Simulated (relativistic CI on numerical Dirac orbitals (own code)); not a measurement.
**What each ingredient does to the levels of Bk XX**

Base calculation: Dirac-Coulomb-Breit CI, orbitals from a KLI potential per configuration, model QED, unscaled Slater integrals.

CI space (outside the closed core [Kr] 4d10 4f14): 5s2 5p6 5d10, 5s2 5p6 5d9 5f, 5s2 5p6 5d9 6s, 5s2 5p6 5d9 5g, 5s2 5p6 5d9 6p, 5s2 5p5 5d10 5f, 5s2 5p6 5d9 6d, 5s2 5p5 5d10 5g, 5s 5p6 5d10 5f. Double excitations out of closed p, d and f shells are left out; levels of such configurations are missing from the list, as are those of other unlisted configurations, and high levels can miss mixing partners.

Variants: (1) QED terms removed. Shifts of the energy above 5s2 5p6 5d10 1S_0, in cm⁻¹, for the lowest level and the first level of each name with at least 55 % of one term (blank where a level changes its place among those of its configuration and J or its character, or is not in the variant):

| Level | Base | Δ(1) |
| --- | --- | --- |
| 5s2 5p6 5d10 1S_0 | 0 | 0 |
| 5s2 5p6 5d9 6s 3D_3 | 908499 | -2777 |
| 5s2 5p6 5d9 6s 3D_1 | 1016711 | -3008 |
| 5s2 5p6 5d9 5f 3P°_0 | 1022257 | +115 |
| 5s2 5p6 5d9 5f 3P°_1 | 1033871 | +100 |
| 5s2 5p6 5d9 5f 3H°_5 | 1055390 | +113 |
| 5s2 5p6 5d9 5f 3H°_6 | 1065592 | +37 |
| 5s2 5p6 5d9 5f 3F°_3 | 1069358 | +102 |
| 5s2 5p6 5d9 5f 3F°_4 | 1089106 | +37 |
| 5s2 5p6 5d9 5f 3G°_5 | 1097750 | +35 |
| 5s2 5p6 5d9 5f 3D°_1 | 1119141 | -19 |
| 5s2 5p6 5d9 5f 3H°_4 | 1159286 | -111 |
| 5s2 5p6 5d9 5f 3G°_3 | 1191114 | -137 |
| 5s2 5p6 5d9 6p 3F°_2 | 1266711 | -789 |
| 5s2 5p6 5d9 6p 3F°_4 | 1376216 | -604 |
| 5s2 5p6 5d9 6p 3D°_3 | 1391718 | -604 |
| 5s2 5p6 5d9 5f 1P°_1 | 1409365 | -130 |
| 5s2 5p6 5d9 6p 3P°_0 | 1474458 | -836 |
| 5s2 5p6 5d9 6d 1P_1 | 1783358 | -188 |
| 5s2 5p6 5d9 6d 3G_5 | 1785818 | -191 |
| 5s2 5p6 5d9 6d 3D_3 | 1795379 | -191 |
| 5s2 5p6 5d9 6d 3F_4 | 1799426 | -191 |

At this charge energies of transitions that change n are usually good to better than 1 %, and those within a shell (Δn = 0) to a few per cent.

Ionisation energy from the two ground configurations alone: base 497.64 eV. The NIST ASD value (theoretical) is 497 eV.

LS names give the leading component of a level, which can be under half, so a name can repeat, a term be missing and a line seem to break the LS rules.

Of two timed runs behind this, the shorter took 0.63 s of wall time and the longer 0.77 s, on one thread of Arm Neoverse V2. The hosts were shared with other jobs, which can slow a run.
